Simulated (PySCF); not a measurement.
## Electron correlation in Bk⁷⁹⁺ (berkelium, charge +79)

[Ar], closed-shell 1S. Computed with PySCF 2.14 in an uncontracted even-tempered set (16 s from 29 bohr⁻², ratio 2.5; 13 p from 37 bohr⁻², ratio 2.5; 4 d from 150 bohr⁻², ratio 2.7; 4 f from 220 bohr⁻², ratio 2.7), with the spin-free X2C one-electron Hamiltonian (Gaussian nucleus). Frozen: 1s2; 16 electrons correlated; the 18 highest virtual orbitals of each spin left out.

MP2 pair energies summed by pair of shells (mhartree):

```json
{"pair": "3p-3p", "energy": "-215.60", "share (%)": "28.5"}
{"pair": "2p-2p", "energy": "-203.05", "share (%)": "26.9"}
{"pair": "2p-3p", "energy": "-141.86", "share (%)": "18.8"}
{"pair": "2s-2p", "energy": "-64.51", "share (%)": "8.5"}
{"pair": "3s-3p", "energy": "-43.43", "share (%)": "5.7"}
{"pair": "2p-3s", "energy": "-28.49", "share (%)": "3.8"}
{"pair": "2s-3p", "energy": "-25.35", "share (%)": "3.4"}
{"pair": "2s-2s", "energy": "-13.78", "share (%)": "1.8"}
{"pair": "3s-3s", "energy": "-11.35", "share (%)": "1.5"}
{"pair": "2s-3s", "energy": "-8.74", "share (%)": "1.2"}
```

Total MP2 correlation energy: -756.16 mhartree.

At this charge the one-electron X2C treatment keeps the bare 1/r₁₂, with no two-electron picture change or Breit term. The effect here is smaller than on the frozen 1s shell; and a scalar Hamiltonian misses the large spin-orbit splitting of the p shells, which matters for ns² → np² pairs.
